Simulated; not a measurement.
Reactions of `CNP`.

Gas-phase electronic energies from the program, PBE0-D4/def2-TZVP geometries. CCSD(T)/CBS is the MP2 limit (def2-TZVPP, def2-QZVPP) plus CCSD(T) − MP2 in def2-TZVPP, frozen cores. This one scheme is used for every species. For Br outer-core shells are correlated without core-valence functions, which leaves a few kJ/mol of doubt a bond. Scalar relativity is left out up to krypton. One conformer a species, not always the lowest.

(1) Order these by ΔE at CCSD(T)/CBS, lowest first. (Best estimate.)
A. `CNP` + `Cl[SiH2]BBr` → `P[SiH2]Cl` + `CNBBr`
B. `CNP` + `[CH3][Zn][CH]=N` → `[CH3][Zn][PH2]` + `CNC=N`
C. `CNP` + dimethylamine → `CN(C)P` + CH₃NH₂
D. `CNP` + `N=CF` → `F/C=N/P` + CH₃NH₂
E. `CNP` + `C#C[SiH2][AlH][Cl]` → `P[SiH2][AlH][Cl]` + `C#CNC`
F. `CNP` + `C[SiH](O)BO` → `C[SiH](O)P` + `CNBO`

Largest T1 diagnostic: 0.015, for `[CH3][Zn][CH]=N`.

## Answers

(1) A (-212.1 kJ/mol), F (-203.1 kJ/mol), B (-115.9 kJ/mol), C (-8.4 kJ/mol), D (+5.9 kJ/mol), E (+34.8 kJ/mol).

Wall-clock time of a run on species here: CCSD(T)/def2-QZVPP single point, 5.7 min. It ran on 2 threads of Arm Neoverse V2. Shared host; development build.
